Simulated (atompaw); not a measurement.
# Building the PAW (atompaw) potential for iron (Fe) (PBEsol, scalar-relativistic).

Input for atompaw 4.2.0.5:

```
Fe 26
GGA-PBESOL scalarrelativistic loggrid 1500 logderivrange -3 5 201
4 4 3 0 0 0
4 1 0
3 2 6
0 0 0
c
c
c
v
c
c
v
v
2
3.00 2.95 2.80 1.95
y
2.3
n
y
0.35
n
y
0.55
n
custom polynom2 7 10 vanderbiltortho sinc
3 1 troulliermartins
3.00
3.00
3.00
3.00
1.85
1.85
PWSCFOUT
UPFDX 0.0125d0 UPFXMIN -7.d0 UPFZMESH 26.d0
END
```

Command:

```bash
atompaw < Fe.input > Fe.log
```

The program printed (summary file):

```
Completed calculations for Fe (AE)

 Exchange-correlation type: GGA, Perdew-Burke-Ernzerhof modified (PBEsol)

 Radial integration grid is logarithmic
 r0 =   3.1899155E-04 h =   8.2937802E-03   n =      1500 rmax =   8.0000000E+01

 Scalar relativistic calculation

 AEatom converged in  44 iterations
   nz     =  26.00
   delta  =       1.781897237899E-15

 All Electron Orbital energies:
  n  l      occupancy      energy
  1  0      2.0000000E+00 -5.1388001E+02
  2  0      2.0000000E+00 -6.0183710E+01
  3  0      2.0000000E+00 -6.8916996E+00
  4  0      2.0000000E+00 -3.9034238E-01
  2  1      6.0000000E+00 -5.1301643E+01
  3  1      6.0000000E+00 -4.4043533E+00
  4  1      0.0000000E+00 -9.5499079E-02
  3  2      6.0000000E+00 -5.5340314E-01

 Total energy
   Total                    :    -2542.52516124631165

 ---
 Completed calculations for Fe (SC)

 Exchange-correlation type: GGA, Perdew-Burke-Ernzerhof modified (PBEsol)

 Radial integration grid is logarithmic
 r0 =   3.1899155E-04 h =   8.2937802E-03   n =      1500 rmax =   8.0000000E+01

 Scalar relativistic calculation

 SCatom converged in   4 iterations
   nz     =  26.00
   delta  =       3.527088949722E-17

 Valence Electron Orbital energies:
  n  l      occupancy      energy
   4  0      2.0000000E+00 -3.9034238E-01
   4  1      0.0000000E+00 -9.5499079E-02
   3  2      6.0000000E+00 -5.5340314E-01

 Total energy
   Total                    :    -2542.52516124885778
   Valence                  :     -138.64892606094071

 PAW parameters:
       lmax =            2
         rc =    3.0218882185338609
        irc =         1105
   rc_shape =    2.9721706601439597
    rc_vloc =    2.8045123421390912
    rc_core =    1.9631461789704825
   Vloc: Norm-conserving Troullier-Martins with l= 3;e=   1.0000E+00
   Projector type: improved polynomial pseudization + Vanderbilt ortho.
   Sinc^2 compensation charge shape zeroed at   2.9722E+00

 Number of basis functions     6
 No.   n  nodes  l      Energy         Cp coeff         Occ
  1    4    3    0   -0.3903424E+00  0.1646194E+01  0.2000000E+01
  2  999    4    0    0.2300000E+01  0.8607749E+00  0.0000000E+00
  3    4    2    1   -0.9549908E-01  0.3479234E+03  0.0000000E+00
  4  999    3    1    0.3500000E+00  0.4117467E+02  0.0000000E+00
  5    3    0    2   -0.5534031E+00  0.1554082E+02  0.6000000E+01
  6  999    1    2    0.5500000E+00  0.1214861E+03  0.0000000E+00

 Eigenvalues of overlap operator (in the basis of projectors):
    1        6.07435737E-01
    2        1.58626960E+00
    3        4.09996537E+00
    4        2.29473387E+01
    5        3.07988651E+03
    6        4.94022406E+03

 Orbital leakage outside PAW augmentation regions
   orb  is_core?  %out_of_sphere
   1 0    T           0.00
   2 0    T           0.00
   3 0    T           0.00
   4 0    F          41.97
   2 1    T          -0.00
   3 1    T           0.01
   4 1    F          74.10
   3 2    F           2.11

 Summary of PAW energies
   Total valence energy     :   -138.64893304996195
   Smooth energy            :      4.88566323789710
   One center               :   -143.53459628785905
   Smooth kinetic           :      9.93683850789730
   Vloc energy              :     -2.46863820801260
   Smooth exch-corr         :     -3.30844407036491
   One-center xc            :   -105.35443203326726
```

The run took about 10 s on one core of a shared server CPU.
